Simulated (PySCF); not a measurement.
# Relaxation of singlet POI₃

Computed with PBE0 in PySCF with P def2-SVP, O def2-SVP, I def2-SVP with ECP28; scalar-relativistic core potentials, no spin–orbit coupling; density-fitted integrals. A (50,194) grid was used.

A hand-made square planar start, of C2v symmetry, held to at least that symmetry:

```xyz
5
charge 0 multiplicity 1, angstrom
P     0.0000   -0.6645    0.0000
O     0.0000   -2.2545    0.0000
I     2.4400   -0.6645    0.0000
I     0.0000    1.7755    0.0000
I    -2.4400   -0.6645    0.0000
```

(1) What forces act on the atoms at the start (eV/Å)?

(2) What does it relax to?

(3) How much energy is released, and in how many steps?

Results:

(1) 
```csv
atom,Fx,Fy,Fz
P1,0.00,-4.83,0.00
O2,0.00,3.59,0.00
I3,1.17,0.01,0.00
I4,0.00,1.22,0.00
I5,-1.17,0.01,0.00
```

(2) It ends at C2v with P–I 2.556 Å (×2), P–I 2.598 Å, P–O 1.492 Å; I–P–I 87.7° (×2), I–P–I 175.4°, I–P–O 92.3° (×2), I–P–O 180.0° (after a last refinement on a finer grid). A frequency run shows 1 imaginary mode, down to 116i cm⁻¹, so it is a saddle point. Other isomers or separated fragments may lie lower.

(3) 39.4 kJ/mol in 6 steps.

Of two timed runs behind this (inputs of 5 atoms), the shorter took 24 s of wall time and the longer 74 s, on 4 threads (processor not recorded).
